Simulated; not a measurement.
The gradient vanishes at this geometry of [SnH2(OH)]−.

```xyz
5

Sn    -0.3532     0.0000    -0.5741
O     -0.0793     0.0000     1.6723
H     -0.9963     0.0000     2.0064
H     -0.0206     0.0000    -2.6035
H      1.4491     0.0000    -0.5010
```
Charge -1, spin multiplicity 1.

A frequency calculation with PBE/def2-TZVPD with def2 ECPs, restricted follows. What does it show?

First-order saddle, 674i cm⁻¹. Harmonic wavenumbers (cm⁻¹): 674i, 293, 362, 507, 616, 789 (the lowest ones). The lowest imaginary mode moves mainly H4. Stepping along it and relaxing lowers the energy by 36.3 kcal/mol: the stretched Sn1–H4 bond shortens, and the T-shaped centre becomes pyramidal, angles summing to 281°, SMILES [OH][SnH2-] (that point against this one: H–Sn 1.83 against 1.80/2.06 Å; O–Sn 2.13 against 2.26 Å; sorted bond angles differing by up to 68°; H–O–Sn–H torsions 134/135° against 180°), and the point group is then Cs (minimum). Another start of this set ends 0.64 kcal/mol lower than the final point (pyramidal, angles summing to 281°; that end against this one: another conformation, H–O–Sn–H torsions 45° against 134/135°; Cs).
